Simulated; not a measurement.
`CC(C)S[SiH3]` + `F[SiH](F)F` → `F[Si](F)(F)[SiH3]` + `CC(C)S`  (formal exchange of groups at the Si–S bond)

Gas-phase electronic energies from the program, PBE0-D4/def2-TZVP geometries. CCSD(T)/CBS adds triple-zeta CCSD(T) − MP2 to the extrapolated MP2 energy (def2 sets, frozen cores). Functionals use def2-TZVPP. B3LYP here is the variant with VWN-RPA as its local correlation; programs differ in this. One conformer a species, not always the lowest.

| level | ΔE (kcal/mol) | difference from CCSD(T)/CBS |
| --- | --- | --- |
| PBE-D4 | 12.2 | -3.6 |
| r2SCAN-D4 | 14.6 | -1.2 |
| PBE0-D4 | 13.5 | -2.3 |
| B3LYP-D4 | 14.2 | -1.6 |
| ωB97X-V | 13.9 | -1.9 |
| ωB97M-V | 15.4 | -0.4 |
| B2PLYP | 15.1 | -0.7 |
| PBE | 11.5 | -4.3 |
| r2SCAN | 14.3 | -1.5 |
| PBE0 | 12.9 | -2.9 |
| B3LYP | 13.1 | -2.7 |
| HF/def2-TZVPP | 16.0 | 0.2 |
| MP2/def2-TZVPP | 18.3 | 2.5 |
| SCS-MP2/def2-TZVPP | 17.5 | 1.7 |
| CCSD/def2-TZVPP | 15.2 | -0.6 |
| CCSD(T)/def2-TZVPP | 15.5 | -0.3 |
| HF/def2-QZVPP | 16.0 | 0.2 |
| MP2/def2-QZVPP | 18.6 | 2.8 |
| SCS-MP2/def2-QZVPP | 17.7 | 1.9 |
| HF/CBS(def2) | 16.1 | 0.3 |
| MP2/CBS(def2) | 18.7 | 2.9 |
| CCSD/CBS(def2) | 15.6 | -0.2 |
| CCSD(T)/CBS | 15.8 | 0 |

Largest T1 diagnostic among the species: 0.013.

The D4 term adds +1.1 kcal/mol with B3LYP and +0.6 kcal/mol with PBE0; it sums over pairs of atoms, weighted by their polarisabilities, and B3LYP, whose exchange is more repulsive, gets the larger term. From PBE to PBE0 (25 % exact exchange), in def2-TZVPP and without D4, ΔE moves by +1.4 kcal/mol.

CCSD(T)/CBS has its own doubt, a few kJ/mol and more with outer-core shells, so smaller differences from it don't rank the levels.

Wall times of runs on species here (5 to 15 atoms): PBE0-D4/def2-TZVPP single point (4 runs), 1.4 to 3.5 s each on 2 to 4 threads, plus one NVIDIA H100 GPU for one of the runs; PBE0-D4/def2-TZVP vibrational analysis (3 runs), 37 s to 2.1 min each on 2 to 4 threads. The processor was AMD EPYC 7R13 (where recorded). Some hosts and some GPUs were shared with other jobs. The program was a development build.
